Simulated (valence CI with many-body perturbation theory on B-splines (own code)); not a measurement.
## Energy levels of Og CXIV

Calculated by configuration interaction combined with many-body perturbation theory (CI+MBPT): three valence electrons over a frozen Dirac-Fock core [He], radial functions for each j: 9 s, 9 p, 8 d, 6 f, 3 g, 1 h, with the one-electron correlation potential Σ1 (screened to all orders), the two-electron term Σ2, the three-electron term Σ3, Breit, model QED; selected single and double excitations, second order for the rest, scaled by the run's own slope (own B-spline code, finite nucleus).

No measured spectrum was set against this ion. As an estimate, large intervals hold to a few tenths of a per cent, small ones and those within an open d or f shell to about a per cent. The start configuration was taken from a lighter ion of the sequence.

Levels 1 to 42 of 42, with energies above the lowest level, (2s^2 2p1/2) J=1/2. "Leading %" is the weight of the configuration and term that name the level; weights of strongly mixed levels are sums over their largest components and can fall short, so below about 35 % the name and the second component can differ from the true leading terms, or belong to a minority configuration. In the jj column 3d3/2^4 stands for four electrons in 3d with j = 3/2.

| No. | Configuration | Term | J | E (eV) | Leading % | g | Leading jj |
| --- | --- | --- | --- | --- | --- | --- | --- |
| 1 | 2s²2p | ²P° | 1/2 | 0 | 100 | 0.499 | 2s^2 2p1/2 (100 %) |
| 2 | 2s2p² | ⁴P | 1/2 | 397 | 45 | 1.855 | 2s 2p1/2^2 (100 %) |
| 3 | 2s²2p | ²P° | 3/2 | 15547 | 97 | 1.236 | 2s^2 2p3/2 (97 %) |
| 4 | 2s2p² | ⁴P | 3/2 | 15719 | 89 | 1.551 | 2s 2p1/2 2p3/2 (100 %) |
| 5 | 2s2p² | ²D | 5/2 | 15745 | 66 | 1.212 | 2s 2p1/2 2p3/2 (100 %) |
| 6 | 2s2p² | ²D | 3/2 | 15918 | 60 | 0.903 | 2s 2p1/2 2p3/2 (100 %) |
| 7 | 2s2p² | ²P | 1/2 | 15927 | 67 | 1.274 | 2s 2p1/2 2p3/2 (100 %) |
| 8 | 2p³ | ²P° | 3/2 | 16316 | 48 | 1.238 | 2p1/2^2 2p3/2 (97 %) |
| 9 | 2s2p² | ⁴P | 5/2 | 31325 | 66 | 1.355 | 2s 2p3/2^2 (100 %) |
| 10 | 2s2p² | ²S | 1/2 | 31552 | 67 | 1.835 | 2s 2p3/2^2 (100 %) |
| 11 | 2s2p² | ²P | 3/2 | 31556 | 56 | 1.114 | 2s 2p3/2^2 (100 %) |
| 12 | 2p³ | ⁴S° | 3/2 | 31741 | 56 | 1.383 | 2p1/2 2p3/2^2 (100 %) |
| 13 | 2p³ | ²D° | 5/2 | 31747 | 100 | 1.088 | 2p1/2 2p3/2^2 (100 %) |
| 14 | 2p³ | ²P° | 1/2 | 31879 | 100 | 0.499 | 2p1/2 2p3/2^2 (100 %) |
| 15 | 2s²3s | ²S | 1/2 | 36644 | 94 | 1.932 | 2s^2 3s (94 %) |
| 16 | 2s²3p | ²P° | 1/2 | 36745 | 81 | 0.689 | 2s^2 3p1/2 (81 %) |
| 17 | 2s2p3s | ⁴P° | 1/2 | 36803 | 84 | 2.250 | 2s 2p1/2 3s (94 %) |
| 18 | 2s2p3s | ⁴P° | 3/2 | 36824 | 56 | 1.428 | 2s 2p1/2 3s (100 %) |
| 19 | 2s2p3p | ⁴D | 1/2 | 36873 | 73 | 0.164 | 2s 2p1/2 3p1/2 (100 %) |
| 20 | 2s2p3p | ⁴D | 3/2 | 36892 | 37 | 0.981 | 2s 2p1/2 3p1/2 (100 %) |
| 21 | 2s2p3s | ²P° | 1/2 | 36933 | 91 | 0.512 | 2s 2p1/2 3s (91 %) |
| 22 | 2s2p3p | ⁴P | 1/2 | 37050 | 43 | 1.804 | 2s 2p1/2 3p1/2 (97 %) |
| 23 | 2p²3s | ⁴P | 1/2 | 37295 | 42 | 1.937 | 2p1/2^2 3s (94 %) |
| 24 | 2p²3p | ²P° | 1/2 | 37347 | 48 | 0.599 | 2p1/2^2 3p1/2 (95 %) |
| 25 | 2s²3p | ²P° | 3/2 | 41347 | 95 | 1.290 | 2s^2 3p3/2 (95 %) |
| 26 | 2s²3d | ²D | 3/2 | 41437 | 91 | 0.763 | 2s^2 3d3/2 (91 %) |
| 27 | 2s2p3p | ⁴P | 3/2 | 41500 | 36 | 1.425 | 2s 2p1/2 3p3/2 (99 %) |
| 28 | 2s2p3p | ²D | 5/2 | 41525 | 44 | 1.243 | 2s 2p1/2 3p3/2 (100 %) |
| 29 | 2s2p3p | ²D | 3/2 | 41545 | 46 | 1.116 | 2s 2p1/2 3p3/2 (96 %) |
| 30 | 2s2p3p | ²P | 1/2 | 41549 | 44 | 1.368 | 2s 2p1/2 3p3/2 (100 %) |
| 31 | 2s2p3d | ⁴F° | 3/2 | 41580 | 63 | 0.593 | 2s 2p1/2 3d3/2 (100 %) |
| 32 | 2s2p3d | ²F° | 5/2 | 41606 | 40 | 0.924 | 2s 2p1/2 3d3/2 (100 %) |
| 33 | 2s2p3d | ²P° | 3/2 | 41625 | 29 | 1.033 | 2s 2p1/2 3d3/2 (100 %) |
| 34 | 2s2p3d | ⁴D° | 1/2 | 41634 | 51 | 0.477 | 2s 2p1/2 3d3/2 (100 %) |
| 35 | 2p²3p | ²P° | 3/2 | 41960 | 37 | 1.289 | 2p1/2^2 3p3/2 (95 %) |
| 36 | 2p²3d | ²D | 3/2 | 42030 | 45 | 0.755 | 2p1/2^2 3d3/2 (95 %) |
| 37 | 2s²3d | ²D | 5/2 | 42314 | 95 | 1.160 | 2s^2 3d5/2 (95 %) |
| 38 | 2s2p3d | ⁴P° | 5/2 | 42453 | 34 | 1.288 | 2s 2p1/2 3d5/2 (100 %) |
| 39 | 2s2p3d | ²F° | 7/2 | 42480 | 44 | 1.164 | 2s 2p1/2 3d5/2 (100 %) |
| 40 | 2s2p3d | ²F° | 5/2 | 42498 | 44 | 1.032 | 2s 2p1/2 3d5/2 (100 %) |
| 41 | 2s2p3d | ²P° | 3/2 | 42506 | 40 | 1.153 | 2s 2p1/2 3d5/2 (100 %) |
| 42 | 2p²3d | ²D | 5/2 | 42905 | 39 | 1.160 | 2p1/2^2 3d5/2 (95 %) |

The ionisation energy to 2s² ¹S0 of the next ion comes out as 62383 eV. All 42 levels together are meant to be complete up to 43243 eV.

The run behind this took 16 s on one thread of Arm Neoverse N1. The host was shared with other jobs.
